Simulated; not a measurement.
C2H4F2Ge, SMILES `F/C=[CH]\[GeH2][F]`, charge 0, multiplicity 1.

Q: Give a relaxed structure at PBE0-D4/def2-TZVP. (An estimate is asked.)

A: the program gave:
Cartesian coordinates in Å:
```
F 0.282 1.143 -1.779
C 1.157 0.570 -0.939
C 0.753 -0.102 0.120
Ge -1.107 -0.335 0.574
F -1.071 -1.290 2.033
H 2.181 0.740 -1.254
H 1.511 -0.540 0.759
H -1.817 0.975 0.941
H -1.890 -1.161 -0.455
```
Point group Cs.
This is one stationary point; other conformers may exist.

Wall-clock time of a run on this molecule (9 atoms): PBE0-D4/def2-TZVP relaxation, 3.6 min. It ran on 4 threads of Arm Neoverse V1. The host was shared with other jobs. The program was a development build.
